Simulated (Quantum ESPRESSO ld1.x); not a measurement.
Task: These are the eigenvalues of the occupied orbitals of an atom or ion with whole-number occupations (eV). All-electron calculation, Dirac Kohn-Sham, PW91, spin-unpolarised, spherical densities, point nucleus. Program: ld1.x of Quantum ESPRESSO 7.5.

1s1/2: -118956
2s1/2: -22314.6
2p1/2: -21519.1
2p3/2: -17476.0
3s1/2: -5659.89
3p1/2: -5299.58
3p3/2: -4365.27
3d3/2: -3799.55
3d5/2: -3611.27
4s1/2: -1458.84
4p1/2: -1296.23
4p3/2: -1051.29
4d3/2: -793.793
4d5/2: -748.933
4f5/2: -410.369
4f7/2: -398.569
5s1/2: -333.324
5p1/2: -269.757
5p3/2: -210.982
5d3/2: -118.217
5d5/2: -109.481
6s1/2: -58.6432
6p1/2: -40.1119
6p3/2: -30.3602
5f5/2: -13.5056
5f7/2: -12.5212
7s1/2: -10.9045
7p1/2: -7.3258
7p3/2: -6.2099

Which element is it, and in what charge state? The configuration may be excited. Open shells, if any, are shared by 2j + 1.

Result: Z = 93, neptunium, charge +1: Np+ in [Rn] 5f4 7s1 7p1. The list shows which subshells hold electrons but not how many an open one holds; the 1s level, -4371.6 hartree, gives Z - s = 93.5 by -(Z - s)^2/2, which with screening and relativity narrows Z to a few neighbours, and the depths of the outer levels then fix element, charge and occupations together.

Cost: the calculation behind this took 0.92 s on one thread (processor not recorded).
